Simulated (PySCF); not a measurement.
# Electric field gradients and quadrupole coupling constants

Cu(CO)(SH), CHCuOS (singlet state).
Bonds: Cu1–C2, Cu1–S4, C2–O3. Hydrogens: H5 on S4.

Field gradients from the PBE0/pcSseg-1 (pcSseg-2 on Cu) density (PySCF, non-relativistic), principal values in atomic units, ordered |Vxx| ≤ |Vyy| ≤ |Vzz|:

```csv
atom,Vxx,Vyy,Vzz
Cu1,0.2579,0.7189,-0.9768
O3,0.2017,0.3191,-0.5208
S4,-0.2870,-1.6142,1.9012
```

Problem. Find the asymmetry η = (Vxx − Vyy)/Vzz and the couplings χ = eQV/h (234.96 MHz × Q in barn × V in au), with Q(63Cu) = −0.22 b, Q(17O) = −0.0256 b, Q(33S) = −0.0678 b.

Solution. 
| atom | environment | nucleus | η | χzz (MHz) | χxx (MHz) | χyy (MHz) |
| --- | --- | --- | --- | --- | --- | --- |
| Cu1 | copper bonded to C and S | 63Cu | 0.47 | 50.49 | -13.33 | -37.16 |
| O3 | oxygen bonded to C | 17O | 0.23 | 3.133 | -1.213 | -1.920 |
| S4 | sulfur bonded to Cu and H | 33S | 0.70 | -30.29 | 4.57 | 25.72 |

The tensor is traceless: Vxx + Vyy + Vzz = 0.

Problem. What is Vzz at S4 in SI units (1 au = 9.71736 × 10²¹ V/m²)?

Solution. 1.9012 au = 18.475 × 10²¹ V/m².

Problem. And the gradient at the other heavy atoms, for which no coupling is worked out here?

Solution. 
```json
{"atom": "C2", "environment": "carbon bonded to Cu and O", "Vzz (au)": "-0.834", "η": "0.05"}
```

Problem. What couplings would deuterons (Q(2H) = 0.00286 b) have in place of the hydrogens, at this geometry?

Solution. 
```csv
atom,bonded to,bond length (Å),Vzz (au),η,χzz (kHz)
H5,S4,1.354,0.2311,0.06,155
```

Isolated species at its PBE0-D3(BJ)/def2-SVP geometry, gas phase. These gradients aren't converged with respect to the basis. Field gradients at transition-metal nuclei can change strongly with the functional.

Time and hardware: the PBE0/pcSseg-1 Cu:pcSseg-2 NMR shielding run behind this (5 atoms in its input) took 11 s of wall time on one thread (processor not recorded).
